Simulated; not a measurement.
C4H4CuF3N2⁺, that is Cu(IH)(CF3) with one electron fewer. The state is a doublet with charge 1. Geometry PBE-D4/def2-SVP, that of the neutral singlet; atoms count from 1.

```xyz
14

Cu   -1.0220    0.9967   -0.3695
C     0.2869   -0.2799    0.0989
N     1.6409   -0.2262   -0.0817
C     2.2945   -1.3527    0.3915
C     1.3159   -2.1685    0.8999
N     0.1215   -1.4928    0.7075
H     2.0962    0.5737   -0.5223
H     3.3784   -1.4862    0.3327
H     1.3787   -3.1532    1.3715
H    -0.7985   -1.8392    0.9812
C    -2.3786    2.3198   -0.8495
F    -2.8143    2.2377   -2.1584
F    -1.9643    3.6310   -0.7059
F    -3.5352    2.2398   -0.0959
```

**Question.** Estimate the Mulliken populations from the PBE0/def2-TZVP orbitals of the program.

**Answer.** 
```csv
atom,charge (e),spin (α − β),d electrons
Cu1,0.02,0.79,9.61
C2,0.27,-0.07,–
N3,-0.19,0.00,–
C4,-0.05,0.00,–
C5,-0.05,0.00,–
N6,-0.19,0.00,–
H7,0.28,0.00,–
H8,0.22,0.00,–
H9,0.22,0.00,–
H10,0.28,0.00,–
C11,0.57,0.11,–
F12,-0.12,0.06,–
F13,-0.12,0.06,–
F14,-0.12,0.06,–
```
Mulliken values depend strongly on the basis.

**Question.** Where does the spin sit?

**Answer.** Summed by element: Cu 0.79, C 0.04, N 0.00, H 0.00, F 0.17, of 1 unpaired in all. Largest on single atoms: Cu1 0.79, C11 0.11, C2 -0.07.

**Question.** And the Mayer bond orders between heavy atoms (over 0.3)?

**Answer.** Cu1–C2 0.76 (1.89 Å); Cu1–C11 0.68 (1.95 Å); C2–N3 1.32 (1.37 Å); C2–N6 1.32 (1.37 Å); N3–C4 1.17 (1.39 Å); C4–C5 1.67 (1.37 Å); C5–N6 1.17 (1.39 Å); C11–F12 1.13 (1.38 Å); C11–F13 1.12 (1.38 Å); C11–F14 1.12 (1.38 Å).
